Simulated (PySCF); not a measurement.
All of these have the formula C8H7F. Method used: TDDFT CAM-B3LYP/def2-SVPD, vertical, gas phase, core orbitals frozen in the response in PySCF. Geometries: GFN2-xTB; one conformer of each isolated species. Triplets are in the Tamm–Dancoff approximation. 'Strongest' means the level of largest summed f among the lowest 8 singlets; it needn't be the same kind of state in each.

Task: Rank by computed HOMO–LUMO gap, lowest first.
A. `FC12C=CC(C=C1)C=C2`
B. `F/C=C\C1=C[C@@H]2[C@@H]3[C@H]1[C@H]23`
C. `C#C[C@H]1C/C(=C/F)C1=C`
D. `C#CC(F)=C1CC=CC1`
E. `C#CC1=CC(C)=C[C@@H]1F`
F. `C=C1C=C/C1=C/C=C/F`
G. `C(/C=C(\C#C)F)=C/C=C`

Result: G (6.44 eV), E (6.85 eV), F (7.13 eV), B (7.38 eV), C (7.85 eV), D (8.13 eV), A (8.40 eV).

```tsv
SMILES	gap (eV)	f (S1)	LUMO (eV)	strongest (eV)	f (strongest)	S1 mainly
C#C/C(F)=C\C=C/C=C	6.44	1.029	-0.95	4.34	1.03	H→L (98%)
C#CC1=CC(C)=C[C@@H]1F	6.85	0.161	-0.78	3.99	0.16	H→L (96%)
C=C1C=C/C1=C/C=C/F	7.13	0.186	-0.27	5.31	0.56	H→L (55%)
F/C=C\C1=C[C@@H]2[C@@H]3[C@H]1[C@H]23	7.38	0.337	0.29	4.81	0.34	H→L (95%)
C#C[C@H]1C/C(=C/F)C1=C	7.85	0.316	-0.17	5.38	0.32	H→L (98%)
C#CC(F)=C1CC=CC1	8.13	0.304	0.24	5.43	0.30	H→L (88%)
FC12C=CC(C=C1)C=C2	8.40	0.000	0.66	7.18	0.04	H→L/L+1 (98%)
```

H and L stand for HOMO and LUMO. A slash joins orbitals within 0.01 eV of each other, whose weights are summed (≥ marks a lower bound).

- `C#C/C(F)=C\C=C/C=C`: Löwdin shares by element: HOMO carbon 57% or more (atoms not listed hold the other 43%); LUMO carbon 53% or more (atoms not listed hold the other 47%).
- `C#CC1=CC(C)=C[C@@H]1F`: Löwdin shares by element: HOMO carbon 66% or more (atoms not listed hold the other 34%); LUMO carbon 61% or more (atoms not listed hold the other 39%).
- `C=C1C=C/C1=C/C=C/F`: Löwdin shares by element: HOMO carbon 65% or more (atoms not listed hold the other 35%); LUMO carbon 64% or more (atoms not listed hold the other 36%).
- `F/C=C\C1=C[C@@H]2[C@@H]3[C@H]1[C@H]23`: Löwdin shares by element: HOMO carbon 69% or more (atoms not listed hold the other 31%); LUMO carbon 72% or more (atoms not listed hold the other 28%).
- `C#C[C@H]1C/C(=C/F)C1=C`: Löwdin shares by element: HOMO carbon 78% or more (atoms not listed hold the other 22%); LUMO carbon 69% or more (atoms not listed hold the other 31%).
- `C#CC(F)=C1CC=CC1`: Löwdin shares by element: HOMO carbon 60% or more (atoms not listed hold the other 40%); LUMO carbon 73% or more (atoms not listed hold the other 27%).
- `FC12C=CC(C=C1)C=C2`: Löwdin shares by element: HOMO carbon 62% or more (atoms not listed hold the other 38%); LUMO (one of a set within 0.03 eV) carbon 57% or more (atoms not listed hold the other 43%).

Run times: 7 timed runs behind this (TDDFT CAM-B3LYP/def2-SVPD; inputs of 16 atoms) needed 57 s to 3.4 min of wall time each (median 80 s), on one thread of various AMD EPYC, Arm Neoverse and Intel Xeon processors. The hosts were shared with other jobs, which can slow a run.
